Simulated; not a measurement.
PBE against PBE0 for [ZrCl2(OH)]+. Each level is taken at its own relaxed geometries (where no basis is named, def2-TZVP with def2 ECPs; DFT functionals carry a dispersion term only where D3 is named).

The structure compared is the lowest at PBE0 among those that both levels reach and that pass the checks made (modes over 15 cm⁻¹, clear bonding, no singlet with degenerate open orbitals and, where defined, T1 under 0.022 for singlets or 0.03 for open shells and <S²> within 0.1 of the pure value). Its geometry at PBE0:

```xyz
5

Zr    -0.6062     0.4225     0.2322
Cl    -1.9891    -1.2564    -0.4129
Cl    -0.2548     1.8346    -1.5084
O      0.9997    -0.2800     0.7928
H      1.8503    -0.7207     0.8963
```
Charge +1, spin multiplicity 1.

```tsv
quantity	PBE	r2SCAN	B3LYP (VWN5)	PBE0
mean Cl–Zr bond of the singlet (Å)	?	2.276	2.287	2.269
mean O–H bond of the singlet (Å)	?	0.966	0.966	0.964
mean O–Zr bond of the singlet (Å)	?	1.849	1.855	1.840
highest mode of the singlet (cm⁻¹)	?	3804	3798	3854
harmonic zero-point energy of the singlet (kcal/mol)	?	9.63	9.62	9.77
```

Estimate the withheld PBE values from the levels shown.


- mean Cl–Zr bond of the singlet (Å), PBE: 2.281
- mean O–H bond of the singlet (Å), PBE: 0.974
- mean O–Zr bond of the singlet (Å), PBE: 1.857
- highest mode of the singlet (cm⁻¹), PBE: 3713
- harmonic zero-point energy of the singlet (kcal/mol), PBE: 9.39

PBE − PBE0: mean Cl–Zr bond of the singlet (Å) +0.013; mean O–H bond of the singlet (Å) +0.010; mean O–Zr bond of the singlet (Å) +0.017; highest mode of the singlet (cm⁻¹) -141; harmonic zero-point energy of the singlet (kcal/mol) -0.38.

Singlets are unrestricted at PBE, r2SCAN, B3LYP (VWN5), PBE0. Only some starts were tried; other isomers or loose complexes may lie lower. Multiplicity 3 is left out (borderline bonding at PBE0). Modes are matched by rank, not by symmetry. 

PBE0 is itself an approximate functional, so these are differences between two approximations. Differences are taken before rounding.
Like structures have the same bonds, angles within 12° and torsions within 30°; open shells and d-metal species must also agree within 0.045 Å and 12 % in the top mode, and such a diatomic may not be both longer by over 0.015 Å and stiffer by over 3 % at one level, to screen out the grossest mismatches of electronic state.
Spin–orbit coupling is left out, which matters for heavy atoms.
Bonds are judged by distance (1.2 times the sum of covalent radii, 1.32 for bridging hydrogen, 1.5 where pieces are held stiffly; atoms across a flat four-ring of two O, N, S or halogen bridges, and doubly bridged s-block atoms, are not joined).
